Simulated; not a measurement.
Results of a calculation; reference values are marked as such.
Task: The mean radii <r> (bohr) of the occupied orbitals of an atom or ion are listed with their occupations. Level of theory: scalar-relativistic Kohn-Sham, PBEsol, spin-unpolarised, spherical densities, point nucleus (a radial shooting solver on a logarithmic mesh with Libxc functionals).

| orbital | occ. | <r> |
|---|---|---|
| 1s | 2 | 0.01138 |
| 2s | 2 | 0.04777 |
| 2p | 6 | 0.04634 |
| 3s | 2 | 0.1239 |
| 3p | 6 | 0.1312 |
| 3d | 10 | 0.1202 |
| 4s | 2 | 0.2654 |
| 4p | 6 | 0.2918 |
| 4d | 10 | 0.3013 |
| 4f | 14 | 0.2897 |
| 5s | 2 | 0.5340 |
| 5p | 6 | 0.6099 |
| 5d | 10 | 0.7004 |
| 6s | 2 | 1.156 |
| 6p | 6 | 1.456 |
| 5f | 13 | 0.9566 |
| 7s | 1 | 2.832 |
| 7p | 1 | 3.708 |

Name the element and its charge.

Result: Z = 103, lawrencium, charge +2: Lr2+ in [Rn] 5f13 7s1 7p1. The 1s radius gives Z: for a bare nucleus <r> = (2 gamma + 1)/(2Z) with gamma = sqrt(1 - (Z/c)^2), 0.01126 bohr for Z = 103, and screening makes it slightly larger (0.01138 here). The occupations add up to 101, and the charge is Z minus that.

Time and hardware: the run behind this took 0.29 s of wall time on one thread (processor not recorded).
